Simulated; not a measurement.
Reaction (redistribution): `NB(F)[SiH3]` + `C=[C](F)[SnH2][CH3]` → `[CH3][SnH2][B](N)F` + `C=C(F)[SiH3]`

Gas-phase electronic energies from the program, PBE0-D4/def2-TZVP geometries. CBS: MP2 limit from def2 TZ/QZ plus the TZ coupled-cluster correction, frozen cores. Functionals use def2-TZVPP. def2 core potentials past Kr. For Sn outer-core shells are correlated without core-valence functions, which leaves a few kJ/mol of doubt a bond. One conformer a species, not always the lowest.

`NB(F)[SiH3]`:

```xyz
9

N    -1.392    0.498    0.739
B    -0.086    0.019    0.774
F     0.467   -0.199    1.979
Si    0.993   -0.350   -0.905
H    -1.925    0.683    1.574
H    -1.881    0.688   -0.118
H     2.215    0.500   -0.955
H     1.426   -1.774   -0.964
H     0.184   -0.064   -2.126
```

`C=[C](F)[SnH2][CH3]`:

```xyz
12

C    -0.765    1.456   -1.257
C     0.374    1.387   -0.589
F     1.253    2.409   -0.686
Sn    0.998   -0.230    0.679
C    -0.568   -1.682    0.654
H    -1.010    2.311   -1.880
H    -1.480    0.646   -1.189
H     2.458   -0.870    0.065
H     1.262    0.382    2.251
H    -1.491   -1.240    1.030
H    -0.302   -2.530    1.285
H    -0.729   -2.038   -0.364
```

`[CH3][SnH2][B](N)F`:

Z-matrix (Å, degrees):
```
C
Sn 1 2.147
H 1 1.090 2 109.7
H 1 1.090 2 110.1 3 119.8
H 1 1.090 2 110.1 3 -120.0
B 2 2.265 1 112.4 3 -58.0
H 2 1.720 1 108.2 3 -179.5
H 2 1.714 1 108.0 3 65.5
F 6 1.342 2 119.6 1 54.4
N 6 1.390 2 122.6 1 -125.1
H 10 1.004 6 122.9 2 -0.4
H 10 1.009 6 122.5 2 179.9
```

`C=C(F)[SiH3]`:

```xyz
9

C    -1.490    0.514    0.000
C    -0.408   -0.026   -0.539
F    -0.444   -0.414   -1.836
Si    1.237   -0.331    0.311
H    -2.401    0.653   -0.572
H    -1.473    0.828    1.035
H     1.112    0.144    1.711
H     1.555   -1.781    0.283
H     2.312    0.412   -0.393
```

| level | ΔE (kJ/mol) |
| --- | --- |
| r2SCAN | -22.3 |
| MP2/def2-TZVPP | -24.2 |

Problem. What does CCSD(T)/CBS give? (An estimate is asked.)

Solution. Computed: -22.6 kJ/mol. The listed levels differ from it by 0.3, -1.6 kJ/mol.

Largest T1 diagnostic among the species: 0.013.

CCSD(T)/CBS has its own doubt, a few kJ/mol and more with outer-core shells, so smaller differences from it don't rank the levels.

Wall-clock times of runs on species here (9 to 12 atoms): PBE0-D4/def2-TZVPP single point (4 runs), 2.3 to 8.5 s each on 2 to 4 threads; PBE0-D4/def2-TZVP relaxation (4 runs), 16 to 69 s each on 2 to 4 threads; PBE0-D4/def2-TZVP vibrational analysis (2 runs), 89 to 94 s each on 2 threads; CCSD(T)/def2-TZVPP single point (4 runs), 56 s to 14 min each on 2 to 4 threads. They ran on various AMD EPYC and Arm Neoverse processors. The hosts were shared, so the times are rough. The program was a development build.
